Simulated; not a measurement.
Reaction (redistribution): `CO[SiH](N)F` + `N[SiH](Cl)N[SiH3]` → `N[Si@H](F)N[Si@@H](N)Cl` + `CO[SiH3]`

Isolated molecules relaxed with PBE0-D4/def2-TZVP; ΔE leaves out vibrations. CCSD(T)/CBS is the MP2 limit (def2-TZVPP, def2-QZVPP) plus CCSD(T) − MP2 in def2-TZVPP, frozen cores. DFT in def2-TZVPP. Each species was taken in one conformer, which may not be the lowest.

`CO[SiH](N)F`:

```xyz
11

C     0.720    1.122   -1.367
O     0.391   -0.087   -0.719
Si   -0.585   -0.214    0.575
N    -0.331   -1.751    1.220
F    -0.210    0.996    1.558
H     1.065    1.879   -0.655
H    -0.138    1.522   -1.917
H     1.522    0.918   -2.078
H    -2.022   -0.025    0.284
H    -0.993   -2.188    1.837
H     0.581   -2.172    1.263
```

`N[SiH](Cl)N[SiH3]`:

```xyz
12

N    -2.248    0.504    0.377
Si   -0.709    0.826   -0.264
Cl   -0.419    0.292   -2.245
N     0.461   -0.085    0.580
Si    1.859   -0.925   -0.013
H    -2.586   -0.442    0.458
H    -3.001    1.155    0.225
H    -0.549    2.296   -0.231
H     0.349   -0.093    1.584
H     1.506   -2.147   -0.779
H     2.696   -0.056   -0.878
H     2.642   -1.324    1.187
```

`N[Si@H](F)N[Si@@H](N)Cl`:

```xyz
14

N     2.701    0.131    0.557
Si    1.124   -0.507    0.500
F     1.317   -2.024    0.026
N     0.221    0.425   -0.617
Si   -1.466    0.702   -0.665
N    -2.256   -0.720   -0.186
Cl   -2.124    2.142    0.660
H     3.465   -0.444    0.873
H     2.852    1.101    0.779
H     0.357   -0.594    1.759
H     0.759    0.853   -1.358
H    -1.769    1.257   -2.005
H    -3.158   -0.708    0.258
H    -2.022   -1.615   -0.582
```

`CO[SiH3]`:

```xyz
9

C    -0.141    1.304    0.363
O     0.144   -0.009    0.784
Si    0.158   -1.282   -0.253
H     0.581    1.653   -0.385
H    -0.083    1.962    1.232
H    -1.149    1.380   -0.063
H     0.500   -2.476    0.552
H     1.166   -1.077   -1.332
H    -1.174   -1.456   -0.899
```

Is it downhill or uphill in electronic energy at CCSD(T)/CBS, and by how much? (Estimate.)

The program gave: Uphill: ΔE = +1.3 kcal/mol.

What do these levels give: r2SCAN-D4, PBE0-D4, ωB97X-V, ωB97M-V, r2SCAN, HF/def2-TZVPP, MP2/def2-TZVPP, CCSD/def2-TZVPP, CCSD(T)/def2-TZVPP, HF/def2-QZVPP, MP2/def2-QZVPP, HF/CBS(def2)? (Best estimate.)

Computed: r2SCAN-D4 1.1, PBE0-D4 1.1, ωB97X-V 1.2, ωB97M-V 1.3, r2SCAN 1.2, HF/def2-TZVPP 1.0, MP2/def2-TZVPP 1.1, CCSD/def2-TZVPP 1.1, CCSD(T)/def2-TZVPP 1.1, HF/def2-QZVPP 1.0, MP2/def2-QZVPP 1.2, HF/CBS(def2) 1.0 kcal/mol.

Largest T1 diagnostic among the species: 0.011.

Wall-clock times of runs on species here (9 to 14 atoms): PBE0-D4/def2-TZVPP single point (4 runs), 1.5 to 8.1 s each on 2 to 4 threads, plus one NVIDIA H100 GPU for one of the runs; wB97X-V/def2-TZVPP single point (4 runs), 3.8 to 11 s each on 2 to 4 threads, plus one NVIDIA H100 GPU for one of the runs; MP2/def2-QZVPP single point (4 runs), 13 to 29 s each on 2 to 4 threads, plus one NVIDIA H100 GPU for one of the runs; PBE0-D4/def2-TZVP vibrational analysis (2 runs), 80 to 87 s each on 2 to 4 threads. They ran on AMD EPYC 7R13 or AMD EPYC 7R43 (where recorded). Some hosts and some GPUs were shared, so the times are rough. The program was a development build.
